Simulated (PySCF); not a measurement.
Numbering as in the mapped SMILES `[CH3:1][CH2:2]/[CH:3]=[CH:4]/[CH2:5][O:6][SiH2:7][PH2:8]`. Hydrogens are named by the atom that carries them.

Theoretical values (PySCF 2.14): σ from GIAO-PBE0/pcSseg-1, geometry: GFN2-xTB. Non-relativistic, gas phase, one conformer, rapidly exchanging positions averaged.

Referencing at the same level of theory: TMS for 13C.

Problem. Do the 13C shifts follow the atomic charges (in e)? Tabulate both.

Solution. 
```json
{"atoms": "C3", "hybridisation": "sp2", "δ (ppm)": "143.1", "σ para (ppm)": "-213", "Hirshfeld": "-0.04", "IAO": "-0.13", "Mulliken": "-0.18", "ESP-fitted": "-0.23"}
{"atoms": "C4", "hybridisation": "sp2", "δ (ppm)": "133.0", "σ para (ppm)": "-204", "Hirshfeld": "-0.06", "IAO": "-0.17", "Mulliken": "-0.18", "ESP-fitted": "-0.18"}
{"atoms": "C5", "hybridisation": "sp3", "δ (ppm)": "71.5", "σ para (ppm)": "-129", "Hirshfeld": "+0.01", "IAO": "-0.04", "Mulliken": "+0.15", "ESP-fitted": "-0.09"}
{"atoms": "C2", "hybridisation": "sp3", "δ (ppm)": "28.5", "σ para (ppm)": "-90", "Hirshfeld": "-0.06", "IAO": "-0.26", "Mulliken": "-0.22", "ESP-fitted": "+0.16"}
{"atoms": "C1", "hybridisation": "sp3", "δ (ppm)": "11.9", "σ para (ppm)": "-73", "Hirshfeld": "-0.12", "IAO": "-0.42", "Mulliken": "-0.29", "ESP-fitted": "-0.24"}
```

Correlation coefficients of δ with charge over these carbons: Hirshfeld +0.46, IAO +0.66, Mulliken +0.18, ESP-fitted -0.43; with the paramagnetic shielding -1.00. With so few points, grouped by hybridisation, these coefficients are fragile. Charge is one influence among several: hybridisation and low-lying excitations act through the paramagnetic term.

Shifts are as computed. Against solution values, carbons near 30 ppm lie about +3 ppm off and those near 130 ppm about +5 ppm. Of 1211 compounds with measured shifts, 218 miss one by over three times the rms of a fit or turn the order of signals round; such compounds aren't used in these exercises.

Time and hardware: the PBE0/pcSseg-1 NMR shielding run behind this (21 atoms in its input) needed 1.9 min of wall time on one thread of Intel Xeon at 2.5 GHz, with a peak memory of 0.88 GiB. The host was shared with other jobs.
